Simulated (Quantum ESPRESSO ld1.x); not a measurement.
The radium ion Ra4+, configuration [Xe] 4f14 5d10 6s1 6p4 6d1 (not the ground configuration). Method: scalar-relativistic Kohn-Sham, LDA (Slater exchange, Perdew-Zunger correlation), spin-polarised, spherical densities, point nucleus; open shells are filled with parallel spins first; computed with ld1.x of Quantum ESPRESSO 7.5.

Normalised radial functions P(r) = r R(r), r in bohr:

```
   r/bohr * 6d down (the largest magnitude, 0.703, reaches the edge; | marks zero)
 0.001924                             *
 0.002608                             *
 0.003534                             *
 0.004789                             *
 0.006491                             *
 0.008797                             *
  0.01192                             *
  0.01616                             *
   0.0219                             |*
  0.02968                             | *
  0.04022                             |  *
  0.05451                             |   *
  0.07388                             |     *
   0.1001                             |     *
   0.1357                             |  *
   0.1839                           * |
   0.2492                     *       |
   0.3378                     *       |
   0.4578                             |*
   0.6204                             |          *
   0.8409                             |            *
     1.14                             | *
    1.544             *               |
    2.093  *                          |
    2.837    *                        |
    3.845               *             |
     5.21                         *   |
    7.062                            *|
```

6d down (empty): eigenvalue -29.808 eV, 3 radial nodes at r = 0.165, 0.447, 1.18 bohr, <r> = 2.59 bohr, 90 % of the charge inside 3.72 bohr.

Time and hardware: the run behind this took 0.93 s on one thread of Intel Xeon at 2.6 GHz. The host was shared with other jobs, which can slow a run.
